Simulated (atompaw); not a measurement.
Logarithmic derivatives: Pt (Z = 78), PAW (atompaw)

```json
{"Element": "Pt (Z = 78)", "Generator": "atompaw 4.2.0.5", "Type": "PAW", "Functional": "PBE", "Relativity": "scalar-relativistic", "Frozen core": "[Kr] 4d10 4f14 5s2", "Valence charge": "16", "Reference configuration": "5p6 5d8 6s0 6p0 (charge +2)", "Partial waves": "6s (bound, empty): rc 2.15 bohr; 6s channel at -0.25 Ry: rc 2.15 bohr; 5p (bound): rc 1.70 bohr; 6p (bound, empty): rc 1.80 bohr; 5d (bound): rc 1.30 bohr; 5d channel at 2.95 Ry: rc 2.15 bohr", "Local potential": "troulliermartins scheme with l = 3 at -0.5 Ry, radius 1.80 bohr", "Core correction": "smooth core density matched at 1.65 bohr", "Augmentation charge": "besselshape compensation charge, radius 1.65 bohr; PAW radius 2.15 bohr; waves and projectors: custom polynom2 7 10 vanderbiltortho"}
```

The phase is arctan(r·u′/u) with u = r·R(r), unwrapped; energies in Ry, scanned from -8 to 5 Ry. A pole is an energy at which the radial function vanishes at the test radius. The pseudo phase is shifted by a multiple of π to meet the all-electron one at the reference energy, and phase errors are pseudo minus all-electron; the curves can meet again beyond the range given. Levels narrower than the energy grid can be missing from the lists of poles.

| channel | radius (bohr) | reference energy (Ry) | poles, all-electron | poles, pseudo | unbroken range about the reference energy with phases within 0.05 rad | phase error 1 Ry above the reference energy (rad) |
| --- | --- | --- | --- | --- | --- | --- |
| s | 2.15 | -1.63 | 2.71 | 2.66 | the whole range | -0.000 |
| p | 2.15 | -1.05 | -5.45 | -5.45, 4.91 | the whole range | -0.003 |
| d | 2.15 | -1.90 | -1.02 | -1.06, 4.47 | below 3.4 | -0.011 |

Note: ghost state, extra bound levels that the all-electron valence spectrum of the same l lacks: s at -347.5 eV. A true bound ghost makes a file unfit for plane-wave use.

Phases in the p channel:

| E (Ry) | all-electron | pseudo |
| --- | --- | --- |
| -8.00 | 1.358 | 1.357 |
| -7.76 | 1.350 | 1.350 |
| -7.52 | 1.341 | 1.341 |
| -7.28 | 1.330 | 1.329 |
| -7.04 | 1.315 | 1.315 |
| -6.80 | 1.295 | 1.295 |
| -6.56 | 1.265 | 1.265 |
| -6.32 | 1.211 | 1.210 |
| -6.08 | 1.071 | 1.071 |
| -5.84 | 0.128 | 0.127 |
| -5.60 | -1.425 | -1.425 |
| -5.36 | -1.619 | -1.619 |
| -5.12 | -1.686 | -1.686 |
| -4.88 | -1.723 | -1.723 |
| -4.64 | -1.748 | -1.749 |
| -4.40 | -1.768 | -1.769 |
| -4.16 | -1.786 | -1.786 |
| -3.92 | -1.803 | -1.803 |
| -3.68 | -1.819 | -1.819 |
| -3.44 | -1.836 | -1.836 |
| -3.20 | -1.853 | -1.854 |
| -2.96 | -1.873 | -1.873 |
| -2.72 | -1.894 | -1.894 |
| -2.48 | -1.918 | -1.918 |
| -2.24 | -1.946 | -1.946 |
| -2.00 | -1.978 | -1.979 |
| -1.76 | -2.018 | -2.018 |
| -1.52 | -2.066 | -2.066 |
| -1.28 | -2.126 | -2.126 |
| -1.04 | -2.203 | -2.203 |
| -0.80 | -2.306 | -2.306 |
| -0.56 | -2.446 | -2.446 |
| -0.32 | -2.638 | -2.639 |
| -0.08 | -2.895 | -2.898 |
| 0.16 | -3.208 | -3.213 |
| 0.40 | -3.528 | -3.534 |
| 0.64 | -3.798 | -3.805 |
| 0.88 | -4.003 | -4.010 |
| 1.12 | -4.152 | -4.159 |
| 1.36 | -4.260 | -4.268 |
| 1.60 | -4.342 | -4.349 |
| 1.84 | -4.405 | -4.412 |
| 2.08 | -4.455 | -4.462 |
| 2.32 | -4.496 | -4.503 |
| 2.56 | -4.529 | -4.536 |
| 2.80 | -4.557 | -4.565 |
| 3.04 | -4.582 | -4.589 |
| 3.28 | -4.603 | -4.611 |
| 3.52 | -4.621 | -4.630 |
| 3.76 | -4.638 | -4.647 |
| 4.00 | -4.653 | -4.662 |
| 4.24 | -4.667 | -4.677 |
| 4.48 | -4.679 | -4.690 |
| 4.72 | -4.691 | -4.703 |
| 4.96 | -4.702 | -4.715 |

The atompaw run behind this needed 10 s (wall time) on one thread (processor not recorded).
